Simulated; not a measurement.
Results of a calculation; reference values are marked as such.
Species: Th19+. Configuration: [Xe] 4f14 5d3 (the NIST ground configuration).

Level of theory: scalar-relativistic Kohn-Sham, LDA (Slater exchange, VWN5 correlation), spin-polarised, spherical densities, finite nucleus; open shells are filled with parallel spins first (spin-orbit coupling, left out, can overturn this in heavy ions); Fermi nuclear charge, rms radius 5.7848 fm (a radial shooting solver on a logarithmic mesh with Libxc functionals).

Energy parts (hartree):
part                       energy
total                 -26296.1884
kinetic                30627.0498
electron-nucleus      -65272.3104
Hartree                 8774.0226
exchange-correlation    -424.9504

Orbitals (lengths in bohr, moments of r in powers of bohr):
[
 {"orbital": "1s up", "occ.": "1", "eigenvalue (hartree)": "-4050.907", "<1/r>": "117.8"},
 {"orbital": "1s down", "occ.": "1", "eigenvalue (hartree)": "-4050.906", "<1/r>": "117.8"},
 {"orbital": "2s up", "occ.": "1", "eigenvalue (hartree)": "-763.3291", "<1/r>": "27.76"},
 {"orbital": "2s down", "occ.": "1", "eigenvalue (hartree)": "-763.3026", "<1/r>": "27.76"},
 {"orbital": "2p up", "occ.": "3", "eigenvalue (hartree)": "-641.9493", "<1/r>": "23.48"},
 {"orbital": "2p down", "occ.": "3", "eigenvalue (hartree)": "-641.9261", "<1/r>": "23.48"},
 {"orbital": "3s up", "occ.": "1", "eigenvalue (hartree)": "-202.0871", "<1/r>": "10.26"},
 {"orbital": "3s down", "occ.": "1", "eigenvalue (hartree)": "-202.0722", "<1/r>": "10.26"},
 {"orbital": "3p up", "occ.": "3", "eigenvalue (hartree)": "-168.1701", "<1/r>": "9.046"},
 {"orbital": "3p down", "occ.": "3", "eigenvalue (hartree)": "-168.1545", "<1/r>": "9.047"},
 {"orbital": "3d up", "occ.": "5", "eigenvalue (hartree)": "-137.6252", "<1/r>": "8.418"},
 {"orbital": "3d down", "occ.": "5", "eigenvalue (hartree)": "-137.6039", "<1/r>": "8.418"},
 {"orbital": "4s up", "occ.": "1", "eigenvalue (hartree)": "-61.31698", "<1/r>": "4.481"},
 {"orbital": "4s down", "occ.": "1", "eigenvalue (hartree)": "-61.29027", "<1/r>": "4.481"},
 {"orbital": "4p up", "occ.": "3", "eigenvalue (hartree)": "-50.17997", "<1/r>": "3.968"},
 {"orbital": "4p down", "occ.": "3", "eigenvalue (hartree)": "-50.15271", "<1/r>": "3.968"},
 {"orbital": "4d up", "occ.": "5", "eigenvalue (hartree)": "-38.60880", "<1/r>": "3.591"},
 {"orbital": "4d down", "occ.": "5", "eigenvalue (hartree)": "-38.57692", "<1/r>": "3.592"},
 {"orbital": "4f up", "occ.": "7", "eigenvalue (hartree)": "-26.22133", "<1/r>": "3.255"},
 {"orbital": "4f down", "occ.": "7", "eigenvalue (hartree)": "-26.18688", "<1/r>": "3.257"},
 {"orbital": "5s up", "occ.": "1", "eigenvalue (hartree)": "-23.79363", "<1/r>": "2.080"},
 {"orbital": "5s down", "occ.": "1", "eigenvalue (hartree)": "-23.66532", "<1/r>": "2.087"},
 {"orbital": "5p up", "occ.": "3", "eigenvalue (hartree)": "-20.13263", "<1/r>": "1.845"},
 {"orbital": "5p down", "occ.": "3", "eigenvalue (hartree)": "-19.98871", "<1/r>": "1.849"},
 {"orbital": "5d up", "occ.": "3", "eigenvalue (hartree)": "-16.05296", "<1/r>": "1.618"},
 {"orbital": "5d down", "occ.": "0", "eigenvalue (hartree)": "-15.90177", "<1/r>": "1.619"}
]

The highest occupied level is 5d up at -436.82 eV. Spin moment in Bohr magnetons: 3. The spin density at the nucleus is -55.02 e/bohr^3 (1s -2.52, 2s -10.10, 3s -0.50, 4s 4.69, 5s -46.60). Summed over all electrons, <r^2> = 12.28 bohr^2, which gives a Langevin (diamagnetic) susceptibility term of -9.73 x 10^-6 cm^3/mol. For comparison, the ionisation energy in NIST's Atomic Spectra Database is 451 eV (theoretical). In exact Kohn-Sham theory the highest level is minus the ionisation energy, but local and semilocal functionals leave it too shallow, through self-interaction and a potential that decays too fast; potentials with the right tail come closer. The density falls to 0.001 e/bohr^3 at r = 1.80 bohr.

Time and hardware: the run behind this took 0.27 s on one thread (processor not recorded).
